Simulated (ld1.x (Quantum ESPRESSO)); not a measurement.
LDA (PZ) ultrasoft dataset for francium (Fr), scalar-relativistic all-electron reference.

The input file (ld1.x (Quantum ESPRESSO) 7.5):

```
&input
   title='Fr', zed=87., rel=1, dft='PZ', iswitch=3,
   config='[Rn] 6d1 7s0 7p0',
   nld=3, rlderiv=5.15, eminld=-3.0, emaxld=5.0, deld=0.02
 /
 &inputp
   pseudotype=3, tm=.true., lloc=-1, rcloc=4.55,
   nlcc=.false.,
   which_augfun='PSQ', rmatch_augfun_nc=.true.,
   file_pseudopw='Fr.UPF', file_wfcaegen='ae.wfc', file_wfcncgen='nc.wfc', file_beta='beta', file_chi='chi', file_wfcusgen='us.wfc'
 /
6
7S  1  0   0.00   0.00  4.25  4.60  0.0
7S  1  0   0.00   4.45  4.25  4.60  0.0
6P  2  1   6.00   0.00  3.05  4.20  0.0
7P  3  1   0.00   0.00  3.05  4.20  0.0
6D  3  2   1.00   0.00  3.45  4.75  0.0
6D  3  2   0.00   1.45  3.45  4.75  0.0
 &test
   configts(1)='6p6 6d1 7s0 7p0'
 /
```

Command:

```bash
ld1.x < Fr.in > Fr.out
```

Resulting log (shortened: banner, matrices, multipoles, cross overlaps and the repeated all-electron block are left out):

```
Program LD1 v.7.5
     --------------------------- All-electron run ----------------------------

     Fr
     scalar relativistic calculation

     atomic number is 87.00
     dft =PZ   lsd =0 sic =0 latt =0  beta=0.20 tr2=1.0E-14
     Exchange-correlation= PZ
                           (   1   1   0   0   0   0   0)
     mesh =1287 r(mesh) = 100.39294 a.u. xmin = -7.00 dx = 0.01250
     1 Ry =  13.60569312 eV, c = 137.03599908

     n l     nl                  e(Ry)          e(Ha)          e(eV)
     1 0     1S 1( 2.00)     -7448.6247     -3724.3123   -101343.7014
     2 0     2S 1( 2.00)     -1362.7570      -681.3785    -18541.2531
     2 1     2P 1( 6.00)     -1151.8911      -575.9455    -15672.2768
     3 0     3S 1( 2.00)      -336.1555      -168.0778     -4573.6292
     3 1     3P 1( 6.00)      -276.7625      -138.3813     -3765.5461
     4 0     4S 1( 2.00)       -81.2967       -40.6483     -1106.0976
     4 1     4P 1( 6.00)       -61.8618       -30.9309      -841.6725
     3 2     3D 1(10.00)      -220.8234      -110.4117     -3004.4553
     5 0     5S 1( 2.00)       -16.3508        -8.1754      -222.4637
     5 1     5P 1( 6.00)       -10.5911        -5.2955      -144.0991
     4 2     4D 1(10.00)       -40.8433       -20.4217      -555.7016
     6 0     6S 1( 2.00)        -2.1460        -1.0730       -29.1976
     5 2     5D 1(10.00)        -4.2795        -2.1397       -58.2255
     4 3     4F 1(14.00)       -18.0104        -9.0052      -245.0433
     6 1     6P 1( 6.00)        -0.9436        -0.4718       -12.8379
     6 2     6D 1( 1.00)        -0.0481        -0.0241        -0.6545
     7 0     7S 1( 0.00)        -0.1933        -0.0967        -2.6300
     7 1     7P 1( 0.00)        -0.0719        -0.0360        -0.9786

     final scf error:  7.8E-15 reached in  31 iterations

     Etot =  -48492.060233 Ry,  -24246.030116 Ha, -659768.090428 eV

     Ekin =   55861.954222 Ry,   27930.977111 Ha,  760040.606401 eV
     Encl = -121869.019929 Ry,  -60934.509964 Ha,-1658112.486350 eV
     Eh   =   18345.898769 Ry,    9172.949384 Ha,  249608.668715 eV
     Exc  =    -830.893295 Ry,    -415.446648 Ha,  -11304.879193 eV

     normalization and overlap integrals

     s(1S/1S) =  1.000000  <r> =   0.0148  <r2> =    0.0003  r(max) =   0.0090
     s(2S/2S) =  1.000000  <r> =   0.0622  <r2> =    0.0046  r(max) =   0.0528
     s(2P/2P) =  1.000000  <r> =   0.0572  <r2> =    0.0040  r(max) =   0.0443
     s(3S/3S) =  1.000000  <r> =   0.1605  <r2> =    0.0295  r(max) =   0.1491
     s(3P/3P) =  1.000000  <r> =   0.1636  <r2> =    0.0311  r(max) =   0.1491
     s(4S/4S) =  1.000000  <r> =   0.3503  <r2> =    0.1384  r(max) =   0.3317
     s(4P/4P) =  1.000000  <r> =   0.3754  <r2> =    0.1600  r(max) =   0.3531
     s(3D/3D) =  1.000000  <r> =   0.1484  <r2> =    0.0258  r(max) =   0.1220
     s(5S/5S) =  1.000000  <r> =   0.7491  <r2> =    0.6276  r(max) =   0.7023
     s(5P/5P) =  1.000000  <r> =   0.8473  <r2> =    0.8069  r(max) =   0.7859
     s(4D/4D) =  1.000000  <r> =   0.3916  <r2> =    0.1766  r(max) =   0.3576
     s(6S/6S) =  1.000000  <r> =   1.7577  <r2> =    3.4664  r(max) =   1.5826
     s(5D/5D) =  1.000000  <r> =   1.0346  <r2> =    1.2226  r(max) =   0.9131
     s(4F/4F) =  1.000000  <r> =   0.3972  <r2> =    0.1864  r(max) =   0.3156
     s(6P/6P) =  1.000000  <r> =   2.2571  <r2> =    5.7887  r(max) =   1.9330
     s(6D/6D) =  1.000000  <r> =   6.7183  <r2> =   57.4393  r(max) =   4.0414
     s(7S/7S) =  1.000000  <r> =   5.3808  <r2> =   33.1387  r(max) =   4.4110
     s(7P/7P) =  1.000000  <r> =   8.5334  <r2> =   83.1709  r(max) =   7.1821

     ------------------------ End of All-electron run ------------------------

     --------------------- Generating US pseudopotential ---------------------

      Generating local potential from pseudized AE potential:
      Matching radius rcloc =   4.5500

      Local pseudo, rcloc= 4.523 Estimated cut-off energy=     3.13 Ry
      Wfc-us  7S rcutus= 4.637  Estimated cut-off energy=     5.77 Ry
      Wfc-us  7S rcutus= 4.637  Estimated cut-off energy=     4.36 Ry
      Wfc-us  6P rcutus= 4.196  Estimated cut-off energy=     4.98 Ry
      Wfc-us  7P rcutus= 4.196  Estimated cut-off energy=     9.34 Ry
      Wfc-us  6D rcutus= 4.755  Estimated cut-off energy=     4.94 Ry
      Wfc-us  6D rcutus= 4.755  Estimated cut-off energy=     5.34 Ry

      Problem with multipole  6  2:  6  2 l3=  4     -0.0000122

     Q pseudized with Bessel functions
     Expected ecutrho=      35.0975 due to l1=  1   l2=  1

     ------------------- End of pseudopotential generation -------------------

     Computing logarithmic derivative in   5.15703

       Warning: n=1, l=0 expected 0 nodes, found 1
       Setting wfc to zero for this iteration
       (This warning will only be printed once per wavefunction)

       Zero norm: self consistency problem; state:  3 (l=  0, j=0.0)
     Computing logarithmic derivative in   5.15703
     Computing the partial wave expansion
     R is outside the sphere for l=    0 j= 0.00
     R is outside the sphere for l=    0 j= 0.00
     R is outside the sphere for l=    1 j= 0.00
     R is outside the sphere for l=    1 j= 0.00
     R is outside the sphere for l=    2 j= 0.00
     R is outside the sphere for l=    2 j= 0.00

     ---------------------- Testing the pseudopotential ----------------------

     Fr
     scalar relativistic calculation

     atomic number is 87.00   valence charge is  7.00
     dft =PZ   lsd =0 sic =0 latt =0  beta=0.20 tr2=1.0E-14
     mesh =1287 r(mesh) = 100.39294 xmin = -7.00 dx = 0.01250

     n l     nl             e AE (Ry)        e PS (Ry)    De AE-PS (Ry)
     2 1     6P   1( 6.00)       -0.94357       -0.94357       -0.00000
     3 2     6D   1( 1.00)       -0.04811       -0.04811       -0.00000
     1 0     7S   1( 0.00)       -0.19330       -0.19330        0.00000
     3 1     7P   1( 0.00)       -0.07192       -0.07192       -0.00000

     eps = 2.7E-16  iter =  3

     Etot =  -48492.060233 Ry,  -24246.030116 Ha, -659768.090428 eV
     Etotps =   -21.392143 Ry,     -10.696071 Ha,    -291.054931 eV

     Ekin =       3.359849 Ry,       1.679924 Ha,      45.713070 eV
     Encl =     -23.093161 Ry,     -11.546580 Ha,    -314.198456 eV
     Ehrt =      16.845850 Ry,       8.422925 Ha,     229.199469 eV
     Ecxc =      -3.824946 Ry,      -1.912473 Ha,     -52.041037 eV
     Epseu=     -14.679736 Ry,      -7.339868 Ha,    -199.727978 eV

     ---------------------- End of pseudopotential test ----------------------
```

Generation and configuration tests took about 3.7 s on one core of a shared server CPU.

Transferability test of the new file with ld1.x, input:

```
&input
   title='Fr', zed=87., rel=1, dft='PZ', iswitch=2,
   config='[Rn] 6d1 7s0 7p0'
 /
 &test
   file_pseudo='Fr.UPF', nconf=9,
   configts(1)='6p6 6d1 7s0 7p0',
   configts(2)='6p6 6d0 7s1 7p0',
   configts(3)='6p6 6d0 7s0 7p0',
   configts(4)='6p6 6d0 7s0.5 7p0',
   configts(5)='6p6 6d0.5 7s0.5 7p0',
   configts(6)='6p5 6d0 7s1 7p0',
   configts(7)='6p6 6d0 7s0 7p1',
   configts(8)='6p6 6d1 7s0 7p0', lsdts(8)=1,
   configts(9)='6p6 6d0 7s1 7p0', lsdts(9)=1
 /
```

```bash
ld1.x < Fr.test.in > Fr.test.out
```

Pseudopotential blocks of its output, shortened (energy terms left out; the distinct warnings before each block abridged to one line each):

```
     Warning: n=1, l=0 expected 0 nodes, found 1
     ---------------------- Testing the pseudopotential ----------------------

     n l     nl             e AE (Ry)        e PS (Ry)    De AE-PS (Ry)
     2 1     6P   1( 6.00)       -0.94357       -0.94357       -0.00000
     3 2     6D   1( 1.00)       -0.04811       -0.04811       -0.00000
     1 0     7S   1( 0.00)       -0.19330       -0.19330        0.00000
     3 1     7P   1( 0.00)       -0.07192       -0.07192       -0.00000

     eps = 2.6E-16  iter =  3

     Etot =  -48492.060233 Ry,  -24246.030116 Ha, -659768.090431 eV
     Etotps =   -21.392143 Ry,     -10.696071 Ha,    -291.054931 eV

     ---------------------- End of pseudopotential test ----------------------
```

The test run then stopped with an error in chargeps: “negative rho”.
